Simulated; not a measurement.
## Reading a saddle point

A first-order saddle point of Si3H8O, closed shell, PBE0-D4/def2-TZVP, with one imaginary mode of 1530i cm⁻¹:

```tsv
atom	x (Å)	y (Å)	z (Å)
Si1	-1.4313	-0.8179	-0.0042
Si2	0.6561	-1.8456	0.3571
H3	-1.7106	0.4541	-1.0167
O4	-1.1129	1.0555	-0.1353
Si5	0.2979	1.9160	-0.3878
H6	-2.1168	-0.8996	1.3264
H7	1.6111	-1.4737	-0.7243
H8	1.2937	-1.5361	1.6677
H9	0.4254	-3.3162	0.2870
H10	1.2395	1.5604	0.7020
H11	0.8760	1.5420	-1.7028
H12	-0.0282	3.3610	-0.3690
```

Computed with an electronic-structure code (basis: def2-TZVPP and def2-QZVPP); correlated methods freeze the cores. Extrapolation: Hartree–Fock as exp(−7.88 √X), correlation as X^−2.97.

Task: Which contacts change along the imaginary mode, and what lies on either side? (Judge from chemistry; the calculation decides.)

Result: By the calculation: The step is Si₂H₄ ([SiH][SiH3]) + SiH₄O ([OH][SiH3]) → Si₃H₈O ([SiH3][O][SiH2][SiH3]), with the molecules in contact on both sides. Shortening one way: Si1–H3, Si1–O4; lengthening the same way: H3–O4.
```tsv
pair	one side (Å)	saddle (Å)	other side (Å)
Si1–H3	2.53	1.65	1.49
Si1–O4	2.02	1.90	1.64
H3–O4	0.96	1.22	2.54
```

Task: Which side is lower, and how far does the saddle lie above each? (An estimate is asked for; the value comes from the calculation.)

Result: Computed: The side with Si1–H3, Si1–O4 short is lower by 257.5 kJ/mol; the saddle lies 345.1 kJ/mol above it and 87.6 kJ/mol above the other (CCSD(T) at an estimated basis limit (MP2 extrapolated from triple and quadruple zeta, plus CCSD(T) − MP2 in triple zeta); electronic energies).

The T1 diagnostic stays at or below 0.015. The restricted Hartree–Fock reference is unstable towards an unrestricted one at one or more of these structures.

Losses and insertions of silylenes and their heavier kin drive the gas-phase chemistry of silicon and germanium vapour deposition.

Labels in which every atom is bracketed show which atoms are joined, not bond orders.

For scale, one of the runs: CCSD(T)/def2-TZVPP, 269 basis functions, launched by `dft run in.yaml --threads 4 --pin off --events-out ev --progress --plain --max-ram 9574MiB`. The run took 2.2 min on 4 CPU threads of an Arm Neoverse V2 (shared host), with 6.2 GiB of host memory at its peak.
